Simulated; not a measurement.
Values are calculated unless marked as measured or tabulated.
Pt IV, configuration [Kr] 4d10 4f14 5s1.75 5p6 5d7 6d0.25 (fractional occupations, a model configuration). Code: a radial shooting solver on a logarithmic mesh with Libxc functionals. Model: Dirac Kohn-Sham, PBEsol, spin-unpolarised, spherical densities, finite nucleus; open shells fill j = l - 1/2 first; Fermi nuclear charge, rms radius 5.427 fm.

Unscreened Slater integrals over Kohn-Sham orbitals (hartree). Large and small components are both included. Empty in this configuration: 6d5/2.

integral,value
"F0(6d3/2,6d3/2)",0.22027
"F2(6d3/2,6d3/2)",0.11989
"F0(6d3/2,5d5/2)",0.27914
"F2(6d3/2,5d5/2)",0.067141
"G2(6d3/2,5d5/2)",0.020232
"G4(6d3/2,5d5/2)",0.016770
"F0(6d3/2,5d3/2)",0.28005
"F2(6d3/2,5d3/2)",0.065472
"G0(6d3/2,5d3/2)",0.015810
"G2(6d3/2,5d3/2)",0.020186
"F0(6d3/2,5p3/2)",0.28718
"F2(6d3/2,5p3/2)",0.053289
"G1(6d3/2,5p3/2)",0.028577
"G3(6d3/2,5p3/2)",0.020390
"F0(6d3/2,6d5/2)",0.21831
"F2(6d3/2,6d5/2)",0.11875
"G2(6d3/2,6d5/2)",0.11863
"G4(6d3/2,6d5/2)",0.080917
"F0(5d5/2,5d5/2)",0.60695
"F2(5d5/2,5d5/2)",0.31797
"F4(5d5/2,5d5/2)",0.21158
"F0(5d5/2,5d3/2)",0.61573
"F2(5d5/2,5d3/2)",0.32231
"G2(5d5/2,5d3/2)",0.32191
"G4(5d5/2,5d3/2)",0.21427
"F0(5d5/2,5p3/2)",0.68347
"F2(5d5/2,5p3/2)",0.34312
"G1(5d5/2,5p3/2)",0.41693
"G3(5d5/2,5p3/2)",0.25862
"F0(5d5/2,6d5/2)",0.27502
"F2(5d5/2,6d5/2)",0.065224
"F4(5d5/2,6d5/2)",0.029590
"G0(5d5/2,6d5/2)",0.015897
"G2(5d5/2,6d5/2)",0.020338
"G4(5d5/2,6d5/2)",0.016721
"F0(5d3/2,5d3/2)",0.62497
"F2(5d3/2,5d3/2)",0.32736
"F0(5d3/2,5p3/2)",0.69678
"F2(5d3/2,5p3/2)",0.35412
"G1(5d3/2,5p3/2)",0.43681
"G3(5d3/2,5p3/2)",0.27096
"F0(5d3/2,6d5/2)",0.27592
"F2(5d3/2,6d5/2)",0.063656
"G2(5d3/2,6d5/2)",0.020421
"G4(5d3/2,6d5/2)",0.016629
"F0(5p3/2,5p3/2)",0.80491
"F2(5p3/2,5p3/2)",0.43426
"F0(5p3/2,6d5/2)",0.28298
"F2(5p3/2,6d5/2)",0.052200
"G1(5p3/2,6d5/2)",0.029770
"G3(5p3/2,6d5/2)",0.020927
"F0(6d5/2,6d5/2)",0.21643
"F2(6d5/2,6d5/2)",0.11776
"F4(6d5/2,6d5/2)",0.080350

The run behind this took 0.24 s on one thread of Arm Neoverse N1. The host was shared with other jobs, which can slow a run.
